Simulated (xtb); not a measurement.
xtb input (GFN2-xTB):

```bash
xtb mol.xyz --gfn 2 --sp --chrg 0 --uhf 0
```
mol.xyz:
```
2

Lu    -0.00000000    -0.00000000    -0.02644740
H      0.00000000     0.00000000     1.87776509
```

End of the output:

```
         :::::::::::::::::::::::::::::::::::::::::::::::::::::
         ::                     SUMMARY                     ::
         :::::::::::::::::::::::::::::::::::::::::::::::::::::
         :: total energy              -1.388796132585 Eh    ::
         :: gradient norm              0.044429423756 Eh/a0 ::
         :: HOMO-LUMO gap              2.740379185915 eV    ::
         ::.................................................::
         :: SCC energy                -1.390103675201 Eh    ::
         :: -> isotropic ES           -0.001162982275 Eh    ::
         :: -> anisotropic ES          0.005437817987 Eh    ::
         :: -> anisotropic XC         -0.037388817381 Eh    ::
         :: -> dispersion             -0.002085449418 Eh    ::
         :: repulsion energy           0.001307542616 Eh    ::
         :: add. restraining           0.000000000000 Eh    ::
         :: total charge               0.000000000000 e     ::
         :::::::::::::::::::::::::::::::::::::::::::::::::::::

           -------------------------------------------------
          |                Property Printout                |
           -------------------------------------------------

    * Orbital Energies and Occupations

         #    Occupation            Energy/Eh            Energy/eV
      -------------------------------------------------------------
         1        2.0000           -0.3870665             -10.5326
         2        2.0000           -0.3040755              -8.2743 (HOMO)
         3                         -0.2033684              -5.5339 (LUMO)
         4                         -0.2019819              -5.4962
         5                         -0.2019819              -5.4962
         6                         -0.1964153              -5.3447
         7                         -0.1964153              -5.3447
         8                         -0.0591834              -1.6105
         9                         -0.0591834              -1.6105
        10                          0.3182801               8.6608
      -------------------------------------------------------------
                  HL-Gap            0.1007071 Eh            2.7404 eV
             Fermi-level           -0.2537219 Eh           -6.9041 eV

     #   Z          covCN         q      C6AA      α(0)
     1  71 Lu       0.835     0.454  1610.334   134.050
     2   1 H        0.835    -0.454    80.895    14.104

 Mol. C6AA /au·bohr⁶  :       2298.048668
 Mol. C8AA /au·bohr⁸  :     326191.462534
 Mol. α(0) /au        :        148.154069

Wiberg/Mayer (AO) data.
largest (>0.10) Wiberg bond orders for each atom

 ---------------------------------------------------------------------------
     #   Z sym  total        # sym  WBO       # sym  WBO       # sym  WBO
Note: The following floating-point exceptions are signalling: IEEE_DENORMAL
normal termination of xtb
 ---------------------------------------------------------------------------
     1  71 Lu   0.794 --     2 H    0.794
     2   1 H    0.794 --     1 Lu   0.794
 ---------------------------------------------------------------------------

Topologies differ in total number of bonds
Writing topology from bond orders to xtbtopo.mol

molecular dipole:
                 x           y           z       tot (Debye)
 q only:        0.000       0.000      -1.633
   full:       -0.000      -0.000       0.203       0.517
molecular quadrupole (traceless):
                xx          xy          yy          xz          yz          zz
 q only:        2.857       0.000       2.857       0.000       0.000      -5.714
  q+dip:        3.036       0.000       3.036       0.000       0.000      -6.073
   full:        7.130       0.000       7.130       0.000       0.000     -14.259

           -------------------------------------------------
          | TOTAL ENERGY               -1.388796132585 Eh   |
          | GRADIENT NORM               0.044429423756 Eh/α |
          | HOMO-LUMO GAP               2.740379185915 eV   |
           -------------------------------------------------

------------------------------------------------------------------------
------------------------------------------------------------------------
 total:
 SCF:
```
